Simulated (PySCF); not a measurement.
## Gd(HCS2)3 at several levels of theory

Computed with PySCF 2.14.0 (density fitting, no spin-orbit coupling) at the geometry relaxed with B3LYP:

```xyz
13
Gd(HCS2)3 (singlet in the valence; each metal's 4f electrons, 7 of them, lie in its core potential, out of spins and levels)
Gd    0.0000    0.0000    0.0000
S     2.4047   -0.5650    1.4147
S     2.4047    0.5650   -1.4147
C     3.1461    0.0000    0.0000
H     4.2480    0.0000    0.0000
S    -0.7130    2.3651    1.4147
S    -1.6917    1.8001   -1.4147
C    -1.5730    2.7246    0.0000
H    -2.1240    3.6789    0.0000
S    -1.6917   -1.8000    1.4147
S    -0.7131   -2.3651   -1.4147
C    -1.5731   -2.7246    0.0000
H    -2.1240   -3.6789    0.0000
```

```
 level                                                              basis    state  HOMO (eV)  gap (eV)  charge on Gd1 (e)  population of f-type functions on Gd1 (polarisation alone where 4f lies in the core)  dipole about the centre of mass (D)  largest force component (eV/Å)
 B3LYP      Gd lcecp-1-SVP with ECP53, S def2-SVP, C def2-SVP, H def2-SVP  singlet      -7.22      4.20               1.00                                                                                  0.03                                 0.00                            0.01
revPBE                                                           the same  singlet      -6.36      2.73               1.04                                                                                  0.03                                 0.00                            0.32
   PBE                                                           the same  singlet      -6.38      2.69               0.94                                                                                  0.03                                 0.00                            0.29
  BLYP                                                           the same  singlet      -6.11      2.68               0.83                                                                                  0.03                                 0.00                            0.49
 B3LYP  Gd lcecp-1-TZVP with ECP53, S def2-TZVP, C def2-TZVP, H def2-TZVP  singlet      -7.27      4.18               1.18                                                                                  0.05                                 0.00                            0.41
```

In the lcecp rows the 4f levels are missing from HOMO and gap, and the state counts the valence alone.

Charges are Mulliken's, which hang on the basis. The relaxation used the grid (50, 194), these runs (75, 302) or, all-electron (x2c bases, spin-free X2C Hamiltonian), (99, 590).

What does M06-L with Gd lcecp-1-SVP with ECP53, S def2-SVP, C def2-SVP, H def2-SVP give here?

state singlet, HOMO (eV) -6.71, gap (eV) 3.00, charge on Gd1 (e) 1.43, population of f-type functions on Gd1 (polarisation alone where 4f lies in the core) 0.03, dipole about the centre of mass (D) 0.04, largest force component (eV/Å) 0.35. Time: 21 s on 4 threads of Arm Neoverse V2 (shared host), from an already converged density.

In the first row's basis the gap widens with exact exchange: 2.7 to 3.0 eV for BLYP, PBE, revPBE, M06-L (none); 4.2 eV for B3LYP (a fixed share).

An lcecp potential fixes the number of 4f electrons, so in runs with it no electron can move into or out of that shell.
